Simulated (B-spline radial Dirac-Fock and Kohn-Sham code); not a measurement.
In the model described below, an M3 (3p3/2) vacancy in the Cm²⁺ ion, configuration [Rn] 5f8, lives for 0.057 fs, which corresponds to a natural width of 11.5 eV. Out of 1000 such holes, about 16 decay by emitting a photon, 751 by a Coster-Kronig transition that moves the hole within the M shell, and the rest by ordinary Auger emission. The strongest X-ray line is Mγ (M3-N5) at 3976.0 eV, with 54 % of the radiative rate. The strongest electron group is M3-M5N7 near 298 eV, with 30 % of the non-radiative rate. The Coster-Kronig yields by final subshell (the deeper hole where both stay in the shell) are M4 0.060, M5 0.692. Independent-particle models tend to overestimate Coster-Kronig rates.

The run's input, task.json:

```json
{"items": [{
  "Z": 96,
  "q": 2,
  "cfg": [[1, 0, 2], [2, 0, 2], [2, 1, 6], [3, 0, 2], [3, 1, 6], [3, 2, 10], [4, 0, 2], [4, 1, 6], [4, 2, 10], [4, 3, 14], [5, 0, 2], [5, 1, 6], [5, 2, 10], [5, 3, 8], [6, 0, 2], [6, 1, 6]],
  "A": 247,
  "rrms": 5.8153,
  "do": ["binding", "quiet", "decay"],
  "holes": ["K", "L1", "L2", "L3", "M1", "M2", "M3", "M4", "M5", "N1", "N2", "N3", "N4", "N5", "N6", "N7"]
}]}
```

Command: `python xray_run.py task.json out`

Method: independent-particle rates on relativistic LDA orbitals of the hole state (multipoles up to L = 3, Coulomb Auger matrix elements, transition energies from Dirac-Fock). Computed with a radial B-spline solver.
